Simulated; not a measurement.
`C=C(F)[SeH]` + `C[BH][AlH][F]` → `[F][AlH][SeH]` + `C=C(F)BC`  (redistribution)

Program: an electronic-structure code. Geometries: PBE0-D4/def2-TZVP. ΔE: electronic, gas phase. CCSD(T)/CBS adds triple-zeta CCSD(T) − MP2 to the extrapolated MP2 energy (def2 sets, frozen cores). DFT in def2-TZVPP. B3LYP here is the variant with VWN-RPA as its local correlation; programs differ in this. HSE06 is defined as in plane-wave codes. For Se outer-core shells are correlated without core-valence functions, which leaves a few kJ/mol of doubt a bond. Scalar relativity is left out up to krypton. One conformer a species, not always the lowest.

```
             level  ΔE (eV)  difference from CCSD(T)/CBS
         revPBE-D4    -2.24                         0.18
           BLYP-D4    -2.29                         0.13
         r2SCAN-D4    -2.42                         0.00
            B97M-V    -2.39                         0.03
           PBE0-D4    -2.35                         0.07
          B3LYP-D4    -2.37                         0.05
        r2SCANh-D4    -2.44                        -0.02
        r2SCAN0-D4    -2.46                        -0.04
          HSE06-D4    -2.35                         0.07
          BHLYP-D4    -2.47                        -0.05
      CAM-B3LYP-D4    -2.39                         0.03
           ωB97X-V    -2.33                         0.09
           ωB97M-V    -2.40                         0.02
            B2PLYP    -2.40                         0.02
          PBE-QIDH    -2.42                         0.00
               PBE    -2.26                         0.16
            revPBE    -2.22                         0.20
            r2SCAN    -2.42                         0.00
              PBE0    -2.34                         0.08
             B3LYP    -2.36                         0.06
           r2SCAN0    -2.46                        -0.04
             HSE06    -2.34                         0.08
             BHLYP    -2.47                        -0.05
         CAM-B3LYP    -2.39                         0.03
           LC-ωPBE    -2.32                         0.10
RPA@PBE/def2-TZVPP    -2.28                         0.14
       HF/def2-SVP    -2.54                        -0.12
      MP2/def2-SVP    -2.47                        -0.05
     CCSD/def2-SVP    -2.40                         0.02
  CCSD(T)/def2-SVP    -2.39                         0.03
     HF/def2-TZVPP    -2.53                        -0.11
    MP2/def2-TZVPP    -2.43                        -0.01
   CCSD/def2-TZVPP    -2.38                         0.04
CCSD(T)/def2-TZVPP    -2.37                         0.05
     HF/def2-QZVPP    -2.52                        -0.10
    MP2/def2-QZVPP    -2.46                        -0.04
SCS-MP2/def2-QZVPP    -2.41                         0.01
      HF/CBS(def2)    -2.52                        -0.10
     MP2/CBS(def2)    -2.48                        -0.06
    CCSD/CBS(def2)    -2.43                        -0.01
       CCSD(T)/CBS    -2.42                            0
```

Largest T1 diagnostic among the species: 0.012.

From PBE to PBE0 (25 % exact exchange), in def2-TZVPP and without D4, ΔE moves by −0.08 eV. Leaving LDA and LC-ωPBE aside and taking each functional with its dispersion term where it has one, the values spread over 0.23 eV, from BHLYP-D4 to revPBE-D4. LDA lies −0.06 eV from PBE without D4. In def2-TZVPP, CCSD(T) changes the Hartree–Fock value by +0.16 eV (the triples alone add +0.01 eV) and MP2 changes it by +0.10 eV.

CCSD(T)/CBS has its own doubt, a few kJ/mol and more with outer-core shells, so smaller differences from it don't rank the levels.

Wall-clock times of runs on species here (5 to 11 atoms): revPBE-D4/def2-TZVPP single point (4 runs), 0.95 to 1.8 s each; BHLYP-D4/def2-TZVPP single point (4 runs), 1.2 to 2.4 s each; CCSD(T)/def2-SVP single point (4 runs), 1.4 to 3.1 s each; r2SCAN-D4/def2-TZVPP single point (4 runs), 1.7 to 4.1 s each; wB97M-V/def2-TZVPP single point (4 runs), 3.9 to 9.5 s each; PBE0-D4/def2-TZVP vibrational analysis (4 runs), 35 to 88 s each. They ran on 2 to 4 threads of various AMD EPYC, Arm Neoverse and Intel Xeon processors (where recorded). Some hosts were shared with other jobs. The program was a development build.
